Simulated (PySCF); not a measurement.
# ¹⁵N chemical shifts

- coordinates at the GFN2-xTB level
- shielding tensors at PBE0/pcSseg-1 (GIAO)
- code: PySCF
- no relativistic terms, no solvent, one averaged value for each set of equivalent atoms, single conformer

Shieldings were converted by a linear fit to measured shifts: ¹⁵N (scatter 6.3 ppm rms vs CH3NO2, solution or neat liquid). A few per cent of atoms miss by over 2 rms, more outside the fitted compound classes.

Problem. Give the ¹⁵N shifts of `C[SiH2]C[C@H](CF)[SiH2]N`, `O=C(O)C#C[SiH2]CN([SiH3])[SiH3]`, `CN(C)[Si@H]([SiH3])CCF`, `C=N[Si@@H](F)[C@@H]([SiH3])CNC`.

Solution. 
| compound | environment | δ (ppm) |
| --- | --- | --- |
| C[SiH2]C[C@H](CF)[SiH2]N | nitrogen bonded to Si, 2 H | -393.3 |
| O=C(O)C#C[SiH2]CN([SiH3])[SiH3] | nitrogen bonded to C, 2 Si | -396.7 |
| CN(C)[Si@H]([SiH3])CCF | nitrogen bonded to 2 C, Si | -378.5 |
| [CH2:1]=[N:2][Si@@H:3]([F:4])[C@@H:5]([SiH3:6])[CH2:7][NH:8][CH3:9] | N2: imine nitrogen | 4.1 |
| [CH2:1]=[N:2][Si@@H:3]([F:4])[C@@H:5]([SiH3:6])[CH2:7][NH:8][CH3:9] | N8: amine nitrogen | -341.8 |

Time and hardware: 4 timed runs behind this (PBE0/pcSseg-1 NMR shielding; inputs of 21 to 22 atoms) took 44 s to 1.9 min of wall time each, on one thread of Arm Neoverse N1 or Arm Neoverse V1. The hosts were shared with other jobs.
